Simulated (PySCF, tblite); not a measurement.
Isomers of C5H13NOSi2. Computed values, GFN2-xTB/tblite, gas phase, harmonic and unscaled. Errors from tens to a few hundred cm⁻¹ against measured bands are possible. Modes of hydrogen on silicon can be 10 to 20 % off. One conformer each.

Electronic energies: PBE0/pcSseg-1 single points on the GFN2-xTB geometries (PySCF, gas phase).

| SMILES | electronic energy, lowest = 0 (kJ/mol) |
| --- | --- |
| C=C/C(C)=N/[C@H]([SiH3])O[SiH3] | 302.5 |
| CCNC(=O)[Si@H]1CC[SiH2]1 | 193.4 |
| C=C[Si@H](NC)C(=C)O[SiH3] | 225.3 |
| C#CC[Si](C)(C)O[SiH2]N | 0.0 |
| C=N[SiH2][SiH2]C(C)(C)C=O | 264.6 |
| C=CC(=C)[Si@H](O)[SiH2]NC | 184.2 |

**Question.** How do GFN2-xTB zero-point energies change the relative energies?

**Answer.** 
```json
{"SMILES": "C#CC[Si](C)(C)O[SiH2]N", "ZPE (kJ/mol)": "435.7", "of it from modes above 1550 cm⁻¹": "247.3", "electronic (kJ/mol)": "0.0", "with ZPE, lowest = 0 (kJ/mol)": "0.0", "lowest mode (cm⁻¹)": "7i", "rings": "0"}
{"SMILES": "C=CC(=C)[Si@H](O)[SiH2]NC", "ZPE (kJ/mol)": "434.2", "of it from modes above 1550 cm⁻¹": "246.2", "electronic (kJ/mol)": "184.2", "with ZPE, lowest = 0 (kJ/mol)": "182.6", "lowest mode (cm⁻¹)": "14", "rings": "0"}
{"SMILES": "CCNC(=O)[Si@H]1CC[SiH2]1", "ZPE (kJ/mol)": "444.4", "of it from modes above 1550 cm⁻¹": "231.5", "electronic (kJ/mol)": "193.4", "with ZPE, lowest = 0 (kJ/mol)": "202.0", "lowest mode (cm⁻¹)": "19", "rings": "1"}
{"SMILES": "C=C[Si@H](NC)C(=C)O[SiH3]", "ZPE (kJ/mol)": "428.7", "of it from modes above 1550 cm⁻¹": "239.4", "electronic (kJ/mol)": "225.3", "with ZPE, lowest = 0 (kJ/mol)": "218.2", "lowest mode (cm⁻¹)": "19", "rings": "0"}
{"SMILES": "C=N[SiH2][SiH2]C(C)(C)C=O", "ZPE (kJ/mol)": "428.5", "of it from modes above 1550 cm⁻¹": "233.2", "electronic (kJ/mol)": "264.6", "with ZPE, lowest = 0 (kJ/mol)": "257.4", "lowest mode (cm⁻¹)": "20", "rings": "0"}
{"SMILES": "C=C/C(C)=N/[C@H]([SiH3])O[SiH3]", "ZPE (kJ/mol)": "418.2", "of it from modes above 1550 cm⁻¹": "229.0", "electronic (kJ/mol)": "302.5", "with ZPE, lowest = 0 (kJ/mol)": "284.9", "lowest mode (cm⁻¹)": "40", "rings": "0"}
```

The zero-point energies span 26.2 kJ/mol, from `C=C/C(C)=N/[C@H]([SiH3])O[SiH3]` to `CCNC(=O)[Si@H]1CC[SiH2]1`. Slightly imaginary modes are left out of the zero-point energy: `C#CC[Si](C)(C)O[SiH2]N` 7.2i cm⁻¹. The order is unchanged.

**Question.** And how do the electronic energies of GFN2-xTB itself compare?

**Answer.** `C#CC[Si](C)(C)O[SiH2]N` 0.0; `C=CC(=C)[Si@H](O)[SiH2]NC` 137.9; `CCNC(=O)[Si@H]1CC[SiH2]1` 215.6; `C=C[Si@H](NC)C(=C)O[SiH3]` 105.3; `C=N[SiH2][SiH2]C(C)(C)C=O` 210.3; `C=C/C(C)=N/[C@H]([SiH3])O[SiH3]` 58.8 kJ/mol, lowest = 0. Against the energies above, taken from the same isomer `C#CC[Si](C)(C)O[SiH2]N`, the largest difference is 243.7 kJ/mol.

Wall time of the runs with 22 atoms in the input, where recorded: PBE0/pcSseg-1 NMR shielding in PySCF (6 runs), 36 s to 2.8 min each. They ran on one thread of various Arm Neoverse and Intel Xeon processors (where recorded). Some hosts were shared with other jobs.
